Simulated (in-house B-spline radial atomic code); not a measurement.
Ionisation energies along the 35-electron series, configuration 1s2 2s2 2p6 3s2 3p6 3d10 4s2 4p1/2(2) 4p3/2(3), as differences of self-consistent energies. Dirac energy differences include first-order Breit, QED and recoil terms. NIST's values go from ground level to ground level; the uncertainty of those that are theory runs from under 0.1 % in few-electron ions to several per cent in heavy many-electron ones. Computed with an all-electron radial atomic-structure program (B-spline basis): Dirac-Hartree-Fock, jj configuration that fills j = l - 1/2 first, finite nuclei.

A number in brackets counts the electrons of a j subshell.

| ion | configuration after | ionisation energy (eV) | IE/(q+1)² (eV) | -ε less Coulomb ΔSCF (eV) | Breit and QED recoil part (eV) | tabulated value (eV) | tabulated kind | computed minus tabulated (eV) |
| --- | --- | --- | --- | --- | --- | --- | --- | --- |
| Pa56+ | [Ar] 3d10 4s2 4p1/2(2) 4p3/2(2) | 3561.0 | 1.096 | 0.61612 | -4.0033 | 3558 | tabulated theory | 3 |
| U57+ | [Ar] 3d10 4s2 4p1/2(2) 4p3/2(2) | 3676.5 | 1.0929 | 0.618 | -4.1874 | 3675 | tabulated theory | 1 |
| Np58+ | [Ar] 3d10 4s2 4p1/2(2) 4p3/2(2) | 3793.9 | 1.0899 | 0.61989 | -4.3768 | 3792 | tabulated theory | 2 |
| Pu59+ | [Ar] 3d10 4s2 4p1/2(2) 4p3/2(2) | 3913.2 | 1.087 | 0.62179 | -4.5722 | 3911 | tabulated theory | 2 |
| Am60+ | [Ar] 3d10 4s2 4p1/2(2) 4p3/2(2) | 4034.5 | 1.0842 | 0.62372 | -4.7732 | 4033 | tabulated theory | 1 |
| Cm61+ | [Ar] 3d10 4s2 4p1/2(2) 4p3/2(2) | 4157.6 | 1.0816 | 0.62566 | -4.9799 | 4156 | tabulated theory | 2 |
| Bk62+ | [Ar] 3d10 4s2 4p1/2(2) 4p3/2(2) | 4282.7 | 1.079 | 0.62762 | -5.1927 | 4281 | tabulated theory | 2 |
| Cf63+ | [Ar] 3d10 4s2 4p1/2(2) 4p3/2(2) | 4409.8 | 1.0766 | 0.62959 | -5.4116 | 4407 | tabulated theory | 3 |
| Es64+ | [Ar] 3d10 4s2 4p1/2(2) 4p3/2(2) | 4538.7 | 1.0743 | 0.63159 | -5.6367 | 4537 | tabulated theory | 2 |
| Fm65+ | [Ar] 3d10 4s2 4p1/2(2) 4p3/2(2) | 4669.7 | 1.072 | 0.63359 | -5.868 | 4670 | tabulated theory | 0 |
| Md66+ | [Ar] 3d10 4s2 4p1/2(2) 4p3/2(2) | 4802.6 | 1.0698 | 0.63562 | -6.1057 | 4800 | tabulated theory | 3 |
| No67+ | [Ar] 3d10 4s2 4p1/2(2) 4p3/2(2) | 4937.4 | 1.0678 | 0.63766 | -6.35 | 4930 | tabulated theory | 7 |
| Lr68+ | [Ar] 3d10 4s2 4p1/2(2) 4p3/2(2) | 5074.2 | 1.0658 | 0.63971 | -6.6008 | 5070 | tabulated theory | 4 |
| Rf69+ | [Ar] 3d10 4s2 4p1/2(2) 4p3/2(2) | 5213.0 | 1.0639 | 0.64178 | -6.8585 | 5210 | tabulated theory | 3 |
| Db70+ | [Ar] 3d10 4s2 4p1/2(2) 4p3/2(2) | 5353.8 | 1.062 | 0.64386 | -7.123 | 5350 | tabulated theory | 4 |
| Sg71+ | [Ar] 3d10 4s2 4p1/2(2) 4p3/2(2) | ? | ? | ? | ? | ? | tabulated theory | ? |
| Bh72+ | [Ar] 3d10 4s2 4p1/2(2) 4p3/2(2) | ? | ? | ? | ? | ? | tabulated theory | ? |
| Hs73+ | [Ar] 3d10 4s2 4p1/2(2) 4p3/2(2) | ? | ? | ? | ? | ? | tabulated theory | ? |
| Mt74+ | [Ar] 3d10 4s2 4p1/2(2) 4p3/2(2) | 5936.7 | 1.0554 | 0.65231 | -8.2528 | 5930 | tabulated theory | 7 |
| Ds75+ | [Ar] 3d10 4s2 4p1/2(2) 4p3/2(2) | 6087.5 | 1.0539 | 0.65444 | -8.5541 | 6080 | tabulated theory | 8 |

Question: Fill in the row of Sg71+.

Answer: ionisation energy (eV): 5496.5; IE/(q+1)² (eV): 1.0603; -ε less Coulomb ΔSCF (eV): 0.64596; Breit and QED recoil part (eV): -7.3944; tabulated value (eV): 5490; computed minus tabulated (eV): 7.

Question: Fill in the row of Bh72+.

Answer: ionisation energy (eV): 5641.3; IE/(q+1)² (eV): 1.0586; -ε less Coulomb ΔSCF (eV): 0.64807; Breit and QED recoil part (eV): -7.6731; tabulated value (eV): 5640; computed minus tabulated (eV): 1.

Question: Fill in the row of Hs73+.

Answer: ionisation energy (eV): 5788.0; IE/(q+1)² (eV): 1.057; -ε less Coulomb ΔSCF (eV): 0.65018; Breit and QED recoil part (eV): -7.9591; tabulated value (eV): 5780; computed minus tabulated (eV): 8.

Time and hardware: 40 timed runs behind this took 0.3 to 1 s of wall time each (median 0.48 s), on one thread (processor not recorded).
